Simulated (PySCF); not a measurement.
# `O=CC(=O)[SiH2]S[SiH2]O`: 4 charge schemes on one density

Compound: C₂H₆O₃SSi₂.
Numbering: `[O:1]=[CH:2][C:3](=[O:4])[SiH2:5][S:6][SiH2:7][OH:8]` (hydrogens: H9 on C2; H10, H11 on Si5; H12, H13 on Si7; H14 on O8)

Structure used (GFN2-xTB), in Å, numbered top down from 1:
```
atom  x, y, z in Å
O1     3.561    0.915    0.616
C2     2.766    0.046    0.380
C3     1.319    0.048    0.633
O4     0.713   -0.527    1.511
Si5    0.372    1.022   -0.774
S6    -0.882   -0.388   -1.712
Si7   -2.508   -0.774   -0.254
O8    -1.971   -0.534    1.231
H9     3.028   -0.834   -0.254
H10   -0.322    2.081   -0.053
H11    1.325    1.471   -1.768
H12   -3.510    0.242   -0.517
H13   -2.851   -2.148   -0.574
H14   -1.041   -0.620    1.514
```

Density: PBE0/pcSseg-1 (PySCF); schemes: Mulliken, IAO, Hirshfeld and ESP-fitted. Geometry: GFN2-xTB, one conformer, isolated molecule.

Give the atomic charges in each scheme.

In e:

```json
{"atom": "O1", "environment": "aldehyde oxygen", "Mulliken": "-0.323", "IAO": "-0.352", "Hirshfeld": "-0.199", "ESP-fitted": "-0.411"}
{"atom": "C2", "environment": "aldehyde carbon", "Mulliken": "+0.241", "IAO": "+0.224", "Hirshfeld": "+0.129", "ESP-fitted": "+0.412"}
{"atom": "C3", "environment": "carbonyl carbon", "Mulliken": "+0.041", "IAO": "+0.116", "Hirshfeld": "+0.100", "ESP-fitted": "+0.280"}
{"atom": "O4", "environment": "carbonyl oxygen", "Mulliken": "-0.378", "IAO": "-0.344", "Hirshfeld": "-0.149", "ESP-fitted": "-0.388"}
{"atom": "Si5", "environment": "SiH2 silicon", "Mulliken": "+0.524", "IAO": "+0.621", "Hirshfeld": "+0.307", "ESP-fitted": "+0.290"}
{"atom": "S6", "environment": "sulfur bonded to 2 Si", "Mulliken": "-0.565", "IAO": "-0.457", "Hirshfeld": "-0.194", "ESP-fitted": "-0.437"}
{"atom": "Si7", "environment": "oxygen-bound silicon", "Mulliken": "+0.854", "IAO": "+0.977", "Hirshfeld": "+0.400", "ESP-fitted": "+0.725"}
{"atom": "O8", "environment": "silanol oxygen", "Mulliken": "-0.557", "IAO": "-0.803", "Hirshfeld": "-0.312", "ESP-fitted": "-0.659"}
{"atom": "H9", "environment": "formyl hydrogen", "Mulliken": "+0.114", "IAO": "+0.121", "Hirshfeld": "+0.056", "ESP-fitted": "+0.009"}
{"atom": "H10", "environment": "Si–H hydrogen", "Mulliken": "-0.007", "IAO": "-0.092", "Hirshfeld": "-0.055", "ESP-fitted": "-0.028"}
{"atom": "H11", "environment": "Si–H hydrogen", "Mulliken": "-0.031", "IAO": "-0.092", "Hirshfeld": "-0.060", "ESP-fitted": "-0.018"}
{"atom": "H12", "environment": "Si–H hydrogen", "Mulliken": "-0.091", "IAO": "-0.137", "Hirshfeld": "-0.071", "ESP-fitted": "-0.101"}
{"atom": "H13", "environment": "Si–H hydrogen", "Mulliken": "-0.101", "IAO": "-0.140", "Hirshfeld": "-0.071", "ESP-fitted": "-0.093"}
{"atom": "H14", "environment": "hydroxyl hydrogen", "Mulliken": "+0.280", "IAO": "+0.359", "Hirshfeld": "+0.121", "ESP-fitted": "+0.418"}
```

Mean size of the charges over all atoms: IAO 0.345 e, ESP-fitted 0.305 e, Mulliken 0.293 e, Hirshfeld 0.159 e. Each set sums to the total charge, 0, to within 0.001 e. The Mulliken scheme counts on each atom the diagonal of the density matrix times the overlap matrix over that atom's basis functions. The Hirshfeld scheme divides the density at each point in proportion to the densities of the neutral, spherically averaged free atoms.

Lowest charge. The schemes don't all agree: Mulliken S6 (-0.565); IAO O8 (-0.803); Hirshfeld O8 (-0.312); ESP-fitted O8 (-0.659).

Highest charge. All schemes agree: Mulliken Si7 (+0.854); IAO Si7 (+0.977); Hirshfeld Si7 (+0.400); ESP-fitted Si7 (+0.725).

How closely do the schemes follow one another over all atoms?

Correlation coefficient and root-mean-square difference: IAO with Hirshfeld 0.99, 0.251 e; Mulliken with IAO 0.98, 0.095 e; Mulliken with Hirshfeld 0.97, 0.201 e; IAO with ESP-fitted 0.95, 0.144 e; Hirshfeld with ESP-fitted 0.95, 0.206 e; Mulliken with ESP-fitted 0.94, 0.126 e.

Sum the charges by element, for elements with more than one atom.

```
element  atoms  Mulliken     IAO  Hirshfeld  ESP-fitted
      O      3    -1.258  -1.499     -0.661      -1.458
      C      2    +0.282  +0.341     +0.229      +0.693
     Si      2    +1.378  +1.598     +0.707      +1.015
      H      6    +0.163  +0.018     -0.081      +0.188
```

How many electrons does the Mulliken scheme count on Si5?

Z − q = 14 − (+0.524) = 13.476.

These values come from a run that also computed NMR shieldings. Hardware: Arm Neoverse N1, one thread, no GPU (shared host). Cost: 63 s wall, 0.84 GiB resident at most.
